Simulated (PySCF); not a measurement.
Al2(mu-H)2(Me)4 (C₄H₁₄Al₂), SMILES [CH3][AlH][CH3].[AlH]([CH3])[CH3] (of the two monomers; the molecule is their bridged dimer), neutral, multiplicity 1.

Geometry: B3LYP-D3(BJ)/def2-SVP. The isomer is the one that the SMILES or the coordinates give; other isomers of the formula were not compared.

The numbers are results of PySCF with TDA-PBE0/def2-SVPD, not measurements.

Vertical excitations. Gas-phase values at a fixed geometry. State labels are in the subgroup D2h.

Problem. Give excitation energies, oscillator strengths and character. (Estimate from the structure and the level; the computed values follow.)

Solution. 
| state | symmetry | energy (eV) | λ (nm) | f | main pairs |
|---|---|---|---|---|---|
| S1 | B1g | 6.55 | 189 | 0.000 | HOMO→LUMO+1 98 % |
| S2 | B3g | 6.60 | 188 | 0.000 | HOMO→LUMO 94 % |
| S3 | Au | 6.79 | 182 | 0.000 | HOMO−1→LUMO+1 98 % |
| S4 | B2u | 6.80 | 182 | 0.176 | HOMO−1→LUMO 70 %, HOMO→LUMO+2 29 % |
| S5 | B2g | 7.08 | 175 | 0.000 | HOMO−2→LUMO+1 98 % |
| S6 | B2u | 7.12 | 174 | 0.059 | HOMO→LUMO+2 69 %, HOMO−1→LUMO 29 % |
| T1 | B1g | 6.29 | 197 | 0 | HOMO→LUMO+1 96 % |
| T2 | B3g | 6.38 | 194 | 0 | HOMO→LUMO 74 %, HOMO−1→LUMO+2 22 % |
Triplets are in the Tamm–Dancoff approximation.
